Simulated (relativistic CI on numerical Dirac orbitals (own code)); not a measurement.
Computed by Dirac-Coulomb-Breit CI, KLI orbitals optimised for each configuration, model QED (radiative potential, 1s self-energy scaled to tabulated hydrogen-like ionisation energies up to Z = 110 and extrapolated), unscaled Slater integrals (own radial code, finite nucleus).

The strongest absorption lines from the ground level of an ion, among the configurations computed and to levels below about 4780 eV (vacuum wavelength in Å, gf): 3.4620 (0.13), 5.1007 (0.0019), 5.9137 (0.0011), 7.4479 (2.8), 7.9126 (1.3), 7.9312 (1.6), 8.1348 (0.041), 55.518 (0.12).

Question: Which ion is it?
A. Rf73+
B. Rg80+
C. Og85+
D. Og87+

Answer: D. Og87+ has 31 electrons and the ground level 4s²4p ²P°1/2; the strongest line goes to 4s²4d ²D3/2. The pattern of lines fixes the number of electrons, and along that sequence the line energies rise steadily with the charge (about as its square where n changes within one kind of shell, about linearly where n is kept but much faster in heavy ions where fine structure, which grows about as Z⁴, sets the gap, and irregularly where shells cross), which fixes Z. Configurations outside the model, such as inner-shell arrays, can give stronger lines. At this charge energies of transitions that change n are usually good to better than 1 %, and those within a shell (Δn = 0) to a few per cent.

LS names give the leading component of a level, which can be under half, so a name can repeat, a term be missing and a line seem to break the LS rules.

Cost: the calculation behind this took 0.89 s (wall time) on one thread (processor not recorded).
